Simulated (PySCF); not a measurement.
Compound: Hg(vinyl)2, C4H6Hg (singlet state).
Bonds: Hg1–C2, Hg1–C7, C2–C3, C7–C8. Hydrogens: H4 on C2; H5, H6 on C3; H9 on C7; H10, H11 on C8.

Computed by this run: PySCF, PBE0-D3(BJ)/def2-SVP geometry optimisation, gas phase, def2 core potentials past Kr; density fitting, grid level 1; the optimiser is geomeTRIC in internal coordinates, started from a GFN2-xTB structure with every atom displaced at random (about 0.03 Å).

Step 0: E = -8410.7270 eV
```
atom  x, y, z in Å  |  force x, y, z in eV/Å
Hg1    -0.1889   -0.1419    0.0119   -0.393   0.472  -0.159
C2     -0.2684   -0.1233    2.3157   -0.136   0.330  -4.319
C3      0.4253   -0.9149    3.0536    2.971  -2.760   1.439
H4     -0.8193    0.5843    2.8376   -1.719   1.820   0.651
H5      1.1762   -1.6521    2.6506   -0.775   0.415   0.324
H6      0.4158   -0.8627    4.1566   -0.108   0.023  -0.146
C7     -0.2810   -0.0289   -2.3218    0.914   1.818   1.856
C8      0.0422    1.0365   -3.0948   -0.796  -1.897   2.450
H9     -0.6263   -0.9135   -2.7892   -0.412  -1.334  -0.592
H10     0.3092    1.9667   -2.6522    0.525   1.050   0.237
H11    -0.0868    0.9644   -4.1371   -0.072   0.063  -1.741
```

Question: Estimate the geometry and energy of step 1. (The exact step hangs on the optimiser's Hessian estimate; all steps are aligned on step 0, rigid shifts and turns removed.)

Answer: E = -8411.3241 eV, largest force 2.113 eV/Å
```
atom  x, y, z in Å  |  force x, y, z in eV/Å
Hg1    -0.2205   -0.1257    0.0000   -0.362   0.294  -0.166
C2     -0.2830   -0.0870    2.2284    0.415  -0.208  -2.062
C3      0.4492   -0.9103    2.9635    0.936  -0.592   0.422
H4     -0.8673    0.6578    2.7457   -0.581   0.440   0.098
H5      1.1742   -1.6451    2.5589   -0.447   0.171  -0.002
H6      0.4524   -0.8618    4.0639   -0.112   0.035  -0.061
C7     -0.2876   -0.0685   -2.2533    0.377   0.422   2.029
C8      0.0457    1.0104   -2.9715   -0.545  -0.719   0.543
H9     -0.6288   -0.9763   -2.7391   -0.047  -0.344  -0.264
H10     0.3189    1.9564   -2.5174    0.276   0.302   0.045
H11    -0.0552    0.9645   -4.0482    0.089   0.199  -0.583
```

The energy changes by -0.5972 eV. The first-order estimate −F·Δx gives -0.8051 eV and the mean of the old and new forces, exact on a quadratic surface, -0.5977 eV. The step makes an angle of 73° with the force vector and moves no atom by more than 0.136 Å.

The cost below is that of the whole optimisation. Time: 44 s; peak memory 0.47 GiB. Hardware: Arm Neoverse V1, one thread, no GPU, on a shared host.
